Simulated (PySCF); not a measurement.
NICS in isomers of C5H9NSSi.

Probes without a nucleus sit at each ring's centroid and 1 Å off its mean plane on both sides; NICS is minus the shielding there, NICSzz its component along the normal. Level: GIAO PBE0/pcSseg-1 (PySCF, non-relativistic, gas phase) on the GFN2-xTB geometries, one conformer each. Atom numbers follow the mapped SMILES.

**Question.** Order these rings by mean NICS(1)zz, lowest (most negative) first (ppm).
A. ring C2–S3–C4–C5–C6 in `[CH3:1][c:2]1[s:3][cH:4][cH:5][c:6]1[NH:7][SiH3:8]`
B. ring C4–N5–C6–C7–S8 in `[SiH3:1][CH2:2][CH2:3][c:4]1[n:5][cH:6][cH:7][s:8]1`
C. ring N4–C5–C6–C7–C8 in `[CH3:1][S:2][SiH2:3][n:4]1[cH:5][cH:6][cH:7][cH:8]1`
D. ring C3–C7–C8 in `[CH:1]#[C:2][C:3]1([NH:4][SiH2:5][SH:6])[CH2:7][CH2:8]1`
E. ring C3–C4–C5–Si6–S7–C8 in `[N:1]#[C:2][C@H:3]1[CH2:4][CH2:5][SiH2:6][S:7][CH2:8]1`

**Answer.** C (-29.1), B (-26.2), A (-23.1), D (-21.1), E (4.7).

```json
{"SMILES": "CS[SiH2]n1cccc1", "ring": "5-membered ring with N; formal bonds all aromatic", "NICS(0)": "-12.4", "NICS(1)": "-10.8", "NICS(1)zz": "-29.1", "HOMA": "0.81", "rms pucker (Å)": "0.00", "ring atoms with four or more neighbours": "0"}
{"SMILES": "[SiH3]CCc1nccs1", "ring": "5-membered ring with N and S; formal bonds all aromatic", "NICS(0)": "-12.1", "NICS(1)": "-11.4", "NICS(1)zz": "-26.2", "HOMA": "0.75", "rms pucker (Å)": "0.00", "ring atoms with four or more neighbours": "0"}
{"SMILES": "Cc1sccc1N[SiH3]", "ring": "5-membered ring with S; formal bonds all aromatic", "NICS(0)": "-12.8", "NICS(1)": "-10.5", "NICS(1)zz": "-23.1", "HOMA": "0.77", "rms pucker (Å)": "0.00", "ring atoms with four or more neighbours": "0"}
{"SMILES": "C#CC1(N[SiH2]S)CC1", "ring": "3-membered carbocycle; formal bonds all single", "NICS(0)": "-43.3", "NICS(1)": "-8.2", "NICS(1)zz": "-21.1", "HOMA": "–", "rms pucker (Å)": "0.00", "ring atoms with four or more neighbours": "3"}
{"SMILES": "N#C[C@H]1CC[SiH2]SC1", "ring": "6-membered ring with S and Si; formal bonds all single", "NICS(0)": "-3.1", "NICS(1)": "-2.2", "NICS(1)zz": "4.7", "HOMA": "–", "rms pucker (Å)": "0.29", "ring atoms with four or more neighbours": "5"}
```

NICS(0) gives another order. The isotropic NICS(1) gives another order. HOMA uses Krygowski's 1993 parameters; it is left out where a ring has a four-coordinate atom, a triple bond, no multiple bond or a kind of bond without parameters. NICS(1) and NICS(1)zz are means over the two faces.

Cost: 5 timed runs behind this (PBE0/pcSseg-1 NMR shielding; inputs of 17 atoms) needed 18 to 61 s of wall time each (median 34 s), on one thread of various AMD EPYC and Arm Neoverse processors. The hosts were shared with other jobs, which can slow a run.
